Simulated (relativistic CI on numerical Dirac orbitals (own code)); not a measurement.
# Level scheme of Fl III

These numbers are calculated, not measured: Dirac-Coulomb-Breit CI, orbitals from a KLI potential per configuration, model QED (radiative potential, 1s self-energy scaled to tabulated hydrogen-like ionisation energies up to Z = 110 and extrapolated), valence Slater integrals scaled by 0.85, P86 correlation energy added to each configuration (own radial code, finite nucleus).

Configurations in the expansion (outside the closed core [Rn] 5f14): 6d10 7s2, 6d10 7s 7p, 6d10 7s 7d, 6d9 7s2 7p, 6d9 7s2 6f, 6d10 7s 8s, 6d10 7s 8p, 6d9 7s2 8s, 6d10 7s 6f, 6d10 7s 9s, 6d10 7p2, 6d9 7p3, 6d9 6f 7p2, 6d10 7d2, 6d9 7p 7d2, 6d9 6f 7d2. Double excitations out of closed p, d and f shells are left out; levels of such configurations are missing from the list, as are those of other unlisted configurations, and high levels can miss mixing partners. These lack a partner that the ground configuration has and come out too high: 6d9 7s2 8s.

| No. | Configuration | Term | J | E (cm⁻¹) | % | Next component (%) | Lifetime (s) |
| --- | --- | --- | --- | --- | --- | --- | --- |
| 1 | 6d10 7s2 | 1S | 0 | 0.0 | 99 | 1 6d10 7p2 1S |  |
| 2 | 6d10 7s 7p | 3P° | 0 | 64315.4 | 99 |  |  |
| 3 | 6d10 7s 7p | 3P° | 1 | 71182.6 | 78 | 18 1P° | 5.12e-09 |
| 4 | 6d9 7s2 7p | 3P° | 2 | 82424.3 | 56 | 29 3D° |  |
| 5 | 6d9 7s2 7p | 3F° | 3 | 85910.9 | 47 | 33 1F° |  |
| 6 | 6d9 7s2 7p | 3F° | 2 | 114720.2 | 72 | 11 6d10 7s 7p 3P° | 1.71e-03 |
| 7 | 6d10 7s 7p | 3P° | 2 | 118282.5 | 83 | 8 6d9 7s2 7p 1D° | 8.27e-04 |
| 8 | 6d9 7s2 7p | 3D° | 1 | 121674.9 | 33 | 21 1P° | 5.57e-08 |
| 9 | 6d10 7s 7p | 1P° | 1 | 129142.7 | 41 | 30 6d9 7s2 7p 3P° | 3.77e-10 |
| 10 | 6d9 7s2 7p | 3F° | 4 | 135512.4 | 99 | 1 6d9 7p3 3F° | 7.23e-04 |
| 11 | 6d9 7s2 7p | 1D° | 2 | 138698.8 | 50 | 34 3P° | 6.37e-04 |
| 12 | 6d9 7s2 7p | 3D° | 3 | 140745.3 | 72 | 26 1F° | 5.61e-04 |
| 13 | 6d9 7s2 7p | 1P° | 1 | 145663.1 | 62 | 18 6d10 7s 7p 1P° | 6.42e-11 |
| 14 | 6d9 7s2 7p | 3P° | 0 | 165568.2 | 98 | 1 6d9 7p3 3P° | 4.92e-04 |
| 15 | 6d10 7p2 | 3P | 0 | 167212.5 | 74 | 25 1S | 1.86e-10 |
| 16 | 6d9 7s2 7p | 3F° | 3 | 169484.6 | 50 | 40 1F° | 4.18e-04 |
| 17 | 6d9 7s2 7p | 3D° | 1 | 170061.7 | 46 | 41 3P° | 7.16e-10 |
| 18 | 6d9 7s2 7p | 3D° | 2 | 172238.4 | 54 | 22 1D° | 4.33e-04 |
| 19 | 6d10 7s 8s | 3S | 1 | 172367.9 | 99 | 1 6d10 7p2 3P | 3.63e-10 |
| 20 | 6d10 7s 8s | 1S | 0 | 176185.7 | 99 | 1 6d10 7p2 1S | 7.79e-10 |
| 21 | 6d10 7s 7d | 1D | 2 | 188423.7 | 66 | 26 3D | 4.57e-10 |
| 22 | 6d10 7s 7d | 3D | 1 | 188717.3 | 100 |  | 2.03e-10 |
| 23 | 6d10 7s 7d | 3D | 2 | 189812.6 | 71 | 23 1D | 3.32e-10 |
| 24 | 6d10 7s 7d | 3D | 3 | 190636.1 | 85 | 15 6d9 7s2 8s 3D | 3.55e-10 |
| 25 | 6d10 7s 8p | 3P° | 0 | 193027.6 | 100 |  | 6.82e-09 |
| 26 | 6d10 7s 8p | 3P° | 1 | 193749.2 | 75 | 25 1P° | 6.53e-09 |
| 27 | 6d9 7s2 8s | 3D | 3 | 194889.5 | 85 | 15 6d10 7s 7d 3D | 3.88e-10 |
| 28 | 6d9 7s2 8s | 1D | 2 | 195204.8 | 56 | 40 3D | 3.90e-10 |
| 29 | 6d10 7s 8p | 3P° | 2 | 204738.4 | 100 |  | 2.15e-09 |
| 30 | 6d10 7s 8p | 1P° | 1 | 206896.8 | 72 | 25 3P° | 5.08e-10 |
| 31 | 6d10 7p2 | 3P | 1 | 208217.1 | 98 | 1 6d10 7s 9s 3S | 1.18e-10 |
| 32 | 6d10 7s 6f | 3F° | 4 | 213102.8 | 99 | 1 6d9 7s2 6f 3F° | 4.79e-09 |
| 33 | 6d10 7s 6f | 3F° | 3 | 213331.5 | 98 | 1 1F° | 4.04e-09 |
| 34 | 6d10 7s 6f | 3F° | 2 | 213507.4 | 99 |  | 3.58e-09 |
| 35 | 6d10 7p2 | 1D | 2 | 214610.2 | 51 | 39 3P | 1.06e-10 |
| 36 | 6d10 7s 6f | 1F° | 3 | 215124.1 | 99 | 1 3F° | 3.10e-09 |
| 37 | 6d10 7s 9s | 3S | 1 | 221784.9 | 99 | 1 6d10 7p2 3P | 6.28e-10 |
| 38 | 6d10 7s 9s | 1S | 0 | 222954.2 | 99 |  | 2.37e-09 |
| 39 | 6d9 7s2 8s | 3D | 1 | 226594.9 | 100 |  | 3.62e-10 |
| 40 | 6d9 7s2 8s | 3D | 2 | 227015.4 | 58 | 42 1D | 3.81e-10 |
| 41 | 6d9 7s2 6f | 3P° | 0 | 232038.0 | 99 | 1 6d9 6f 7p2 3P° | 5.64e-07 |
| 42 | 6d9 7s2 6f | 3P° | 1 | 232732.9 | 76 | 22 3D° | 3.03e-09 |
| 43 | 6d9 7s2 6f | 3H° | 6 | 233250.3 | 99 | 1 6d9 6f 7p2 3H° | 2.83e-05 |
| 44 | 6d9 7s2 6f | 3P° | 2 | 233315.0 | 43 | 28 3D° | 5.43e-06 |
| 45 | 6d9 7s2 6f | 1H° | 5 | 233945.9 | 52 | 47 3H° | 1.28e-05 |
| 46 | 6d9 7s2 6f | 3D° | 3 | 234821.8 | 60 | 28 3F° | 1.84e-07 |
| 47 | 6d9 7s2 6f | 3F° | 2 | 234899.2 | 38 | 31 1D° | 1.31e-07 |
| 48 | 6d9 7s2 6f | 3F° | 4 | 235219.5 | 69 | 24 1G° | 8.61e-08 |
| 49 | 6d9 7s2 6f | 3G° | 5 | 235434.3 | 86 | 7 1H° | 2.86e-05 |
| 50 | 6d9 7s2 6f | 3G° | 4 | 235771.8 | 47 | 34 1G° |  |
| 51 | 6d9 7s2 6f | 1F° | 3 | 236066.5 | 47 | 26 3F° | 1.62e-07 |
| 52 | 6d9 7s2 6f | 3D° | 1 | 240515.6 | 49 | 38 1P° | 3.58e-11 |
| 53 | 6d10 7p2 | 3P | 2 | 262204.4 | 59 | 40 1D | 7.20e-11 |
| 54 | 6d9 7s2 6f | 3P° | 2 | 265400.0 | 56 | 28 3D° | 9.52e-07 |
| 55 | 6d9 7s2 6f | 3H° | 5 | 266309.5 | 46 | 40 1H° |  |
| 56 | 6d9 7s2 6f | 3H° | 4 | 266360.0 | 85 | 8 3G° |  |
| 57 | 6d9 7s2 6f | 3F° | 3 | 267310.4 | 42 | 35 3D° | 1.83e-07 |
| 58 | 6d9 7s2 6f | 3F° | 2 | 267428.1 | 60 | 25 1D° | 1.26e-07 |
| 59 | 6d9 7s2 6f | 3G° | 4 | 267870.6 | 40 | 35 1G° | 3.34e-07 |
| 60 | 6d9 7s2 6f | 3G° | 3 | 268496.0 | 68 | 26 1F° |  |
| 61 | 6d9 7s2 6f | 1P° | 1 | 271975.8 | 57 | 28 3D° | 2.42e-11 |
| 62 | 6d10 7p2 | 1S | 0 | 272194.6 | 72 | 26 3P | 5.38e-11 |

Energies count from the lowest computed level; ° marks odd parity; lifetimes are radiative, by E1, M1, E2, M2, E3 decay to levels of this space only; some are left blank where a channel outside the calculation adds to the decay or the decay crosses a small, uncertain gap.

The mean weight of the leading LS term, summed over parents, in these 62 levels is 72 %, and that of the leading jj configuration (from the same eigenvectors) 91 %, so jj coupling describes them better and the LS labels are nominal.

Correlation outside the listed configurations is missing or only estimated: errors of thousands of cm⁻¹ between configurations and terms are usual at this charge. Rates and lifetimes follow the computed energies and can be off by large factors. The fine structure of a lone outer electron comes out too small, for d and f at times inverted, and misplaced configurations move strength between like terms.

LS names give the leading component of a level, which can be under half, so a name can repeat, a term be missing and a line seem to break the LS rules.

Run time: the run behind this needed 2.9 s of wall time on one thread of Arm Neoverse V2. The host was shared, so the time is rough.
